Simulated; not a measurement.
`FCB(Cl)O[SiH3]` + `[CH3][Ge][OH]` → `[CH3][Ge][O][SiH3]` + `OB(Cl)CF`  (ligand exchange at the Si–O bond)

Calculated with an electronic-structure code (gas phase, PBE0-D4/def2-TZVP geometries, no zero-point term in ΔE). CCSD(T)/CBS is the MP2 limit (def2-TZVPP, def2-QZVPP) plus CCSD(T) − MP2 in def2-TZVPP, frozen cores. DFT in def2-TZVPP. B3LYP here is the variant with VWN-RPA as its local correlation; programs differ in this. For Ge outer-core shells are correlated without core-valence functions, which leaves a few kJ/mol of doubt a bond. Scalar relativity is left out up to krypton. One conformer a species, not always the lowest.

| level | ΔE (kcal/mol) | difference from CCSD(T)/CBS |
| --- | --- | --- |
| r2SCAN-D4 | 0.3 | 0.0 |
| PBE0-D4 | 0.0 | -0.3 |
| B3LYP-D4 | 0.3 | 0.0 |
| r2SCAN | 0.2 | -0.1 |
| HF/def2-TZVPP | -0.2 | -0.5 |
| SCS-MP2/def2-TZVPP | -0.1 | -0.4 |
| CCSD/def2-TZVPP | -0.1 | -0.4 |
| CCSD(T)/def2-TZVPP | 0.0 | -0.3 |
| HF/def2-QZVPP | -0.3 | -0.6 |
| MP2/def2-QZVPP | 0.1 | -0.2 |
| CCSD(T)/CBS | 0.3 | 0 |

Largest T1 diagnostic among the species: 0.014.

CCSD(T)/CBS has its own doubt, a few kJ/mol and more with outer-core shells, so smaller differences from it don't rank the levels.

Wall times of runs on species here (7 to 11 atoms): PBE0-D4/def2-TZVPP single point (4 runs), 3 to 6.5 s each on 2 to 4 threads; PBE0-D4/def2-TZVP vibrational analysis (3 runs), 2 to 7.9 min each on 2 threads. The processor was Arm Neoverse V2 (where recorded). Some hosts were shared with other jobs. The program was a development build.
